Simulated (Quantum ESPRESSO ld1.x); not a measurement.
Results of a calculation; reference values are marked as such.
Species: Am LXVII. Configuration: [Ar] 3d10 4s1.

Code: ld1.x of Quantum ESPRESSO 7.5. Model: scalar-relativistic Kohn-Sham, LDA (Slater exchange, VWN5 correlation), spin-polarised, spherical densities, point nucleus; open shells are filled with parallel spins first.

Energy parts (hartree):
part                      energy
total                 -26439.040
kinetic                32254.834
electron-nucleus      -62277.830
Hartree                 3901.846
exchange-correlation    -317.889

Orbitals (lengths in bohr, moments of r in powers of bohr; <r^-3> diverges for s and p1/2):
| orbital | occ. | eigenvalue (hartree) | <1/r> | <r^2> | <r^-3> | <r^4> |
|---|---|---|---|---|---|---|
| 1s up | 1 | -4773.42 | 130.6 | 0.0002382 | - | 1.641e-07 |
| 1s down | 1 | -4773.33 | 130.6 | 0.0002382 | - | 1.641e-07 |
| 2s up | 1 | -1029.06 | 30.84 | 0.003530 | - | 0.00002190 |
| 2s down | 1 | -1029.01 | 30.84 | 0.003530 | - | 0.00002190 |
| 2p up | 3 | -872.513 | 25.23 | 0.003210 | 54850 | 0.00002056 |
| 2p down | 3 | -872.465 | 25.23 | 0.003210 | 54850 | 0.00002056 |
| 3s up | 1 | -369.852 | 11.56 | 0.02186 | - | 0.0007132 |
| 3s down | 1 | -369.775 | 11.56 | 0.02185 | - | 0.0007121 |
| 3p up | 3 | -326.142 | 10.00 | 0.02341 | 14180 | 0.0008435 |
| 3p down | 3 | -326.056 | 10.00 | 0.02339 | 14180 | 0.0008416 |
| 3d up | 5 | -292.130 | 9.245 | 0.01920 | 1541 | 0.0006234 |
| 3d down | 5 | -292.055 | 9.248 | 0.01918 | 1542 | 0.0006217 |
| 4s up | 1 | -185.212 | 5.728 | 0.08254 | - | 0.009417 |
| 4s down | 0 | -184.718 | 5.736 | 0.08244 | - | 0.009400 |

The highest occupied level is 4s up at -5039.9 eV. Spin moment in Bohr magnetons: 1.

Timing: the run behind this took 0.73 s of wall time on one thread (processor not recorded).
